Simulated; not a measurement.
A structure relaxed at PBE-D4/def2-SVP, charge 0, doublet:

```xyz
31

Br    0.361    3.842    1.429
Br   -0.514    1.427    3.835
Br    2.326    0.966    1.738
Br   -2.410    1.661    0.903
C    -1.234   -1.324    0.463
C    -0.853   -2.793    0.578
C    -0.475   -2.895    2.062
C     0.275   -1.589    2.300
C     1.262    0.503   -1.287
C     0.941    0.622   -2.771
C     0.500    2.088   -2.870
C    -0.319    2.272   -1.597
O    -0.306   -0.638    1.350
O     0.272    1.345   -0.630
V    -0.048    1.501    1.506
H    -1.128   -0.883   -0.546
H    -2.268   -1.121    0.818
H    -1.684   -3.464    0.284
H     0.022   -3.025   -0.067
H    -1.390   -2.938    2.688
H     0.145   -3.780    2.302
H     0.155   -1.161    3.315
H     1.360   -1.654    2.071
H     1.177   -0.516   -0.864
H     2.271    0.894   -1.036
H     1.814    0.376   -3.407
H     0.109   -0.059   -3.051
H     1.386    2.757   -2.863
H    -0.090    2.313   -3.780
H    -0.272    3.287   -1.157
H    -1.385    1.986   -1.713
```

(1) Give its formula, name or SMILES.

(2) Summarise the bond lengths by kind (pairs closer than 1.2 times the sum of covalent radii, bridged metal pairs left out).

## Answers

(1) cis-V(THF)2Br4 (C₈H₁₆Br₄O₂V).

(2) 6 × C–C 1.52 to 1.53 Å; 4 × C–O 1.46 Å; 4 × Br–V 2.38 to 2.44 Å; 2 × O–V 2.16 to 2.17 Å; 16 × C–H 1.11 Å. The metal has 6 neighbours: Br 2.38 Å, Br 2.38 Å, Br 2.44 Å, Br 2.44 Å, O 2.16 Å, O 2.17 Å.

Another isomer (doublet) lies 0.05 eV lower at PBE0-D4/def2-TZVP; other spin states weren't run for this one.

Time and hardware: the PBE-D4/def2-SVP relaxation behind this (31 atoms in its input) took 86 s (wall time) on one NVIDIA H100 GPU, with 4 threads of AMD EPYC 7R13. The command was `dft run in.yaml --threads 4 --pin off --events-out ev --progress --plain --max-ram 46080MiB --backend cuda --devices 0, --max-vram 37GiB`. The host and GPU were shared with other jobs. The program was a development build.
